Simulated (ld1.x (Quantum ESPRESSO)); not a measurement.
Plane-wave convergence, ultrasoft potential for Pm (Z = 61)

Pm (Z = 61), ultrasoft, made with ld1.x (Quantum ESPRESSO) 7.5 (PBE, scalar-relativistic). Core [Kr] 4d10, reference 4f5 5s2 5p6 5d0 6s1.5 6p0.5. Waves: 5s (bound): rcut 2.70, rcutus 3.05 bohr; 6s (bound): rcut 2.70, rcutus 3.05 bohr; 5p (bound): rcut 2.20, rcutus 2.50 bohr; 6p (bound): rcut 2.20, rcutus 2.50 bohr; 5d (bound, empty): rcut 2.45, rcutus 2.60 bohr; 5d channel at 4.35 Ry: rcut 2.45, rcutus 2.60 bohr; 4f (bound): rcut 0.95, rcutus 1.30 bohr; 4f channel at 0.1 Ry: rcut 0.95, rcutus 1.30 bohr. Local part: all-electron potential smoothed inside 1.45 bohr (lloc = -2). Core correction: a·sin(br)/r model core inside 1.05 bohr. Augmentation charge: PSQ, radius 0.85 bohr.

The pseudo-atom Hamiltonian at the reference potential is diagonalised in spherical Bessel functions j_l(qr) that vanish at 20 bohr, with q² up to the cutoff. All-electron valence levels (Ry): 5s -3.1255, 6s -0.2868, 5p -1.7138, 6p -0.1114, 5d -0.1681, 4f -0.2044.

Question: How do the lowest levels (Ry) of each channel move with the cutoff, and are there ghosts?

Answer:

```csv
cutoff (Ry),s #1,s #2,p #1,p #2,d #1,f #1,f #2,Σ f·Δε (mRy)
8,-3.1254,-0.2781,-1.6935,-0.1015,-0.1370,0.0747,0.1833,1536.0
15,-3.1255,-0.2866,-1.7136,-0.1099,-0.1679,0.0747,0.1831,1398.4
25,-3.1255,-0.2868,-1.7138,-0.1113,-0.1681,0.0747,0.1829,1395.8
40,-3.1255,-0.2868,-1.7138,-0.1114,-0.1681,0.0746,0.1822,1395.3
60,-3.1255,-0.2868,-1.7139,-0.1114,-0.1681,-0.1224,0.0751,410.3
90,-3.1255,-0.2868,-1.7139,-0.1114,-0.1681,-0.2028,0.0750,8.4
120,-3.1255,-0.2868,-1.7139,-0.1114,-0.1681,-0.2041,0.0750,1.9
180,-3.1255,-0.2868,-1.7139,-0.1114,-0.1681,-0.2044,0.0750,0.4
400,-3.1255,-0.2868,-1.7139,-0.1114,-0.1681,-0.2044,0.0750,0.0
```

Result: no extra level below or beside the all-electron valence levels (s, p, d, f tested); 10 mRy is reached at 90 Ry and 1 mRy at 140 Ry.

Test run stopped at test 5 of 7 (negative rho).

Run time: the calculation behind this needed 2.5 s (wall time) on one thread (processor not recorded).
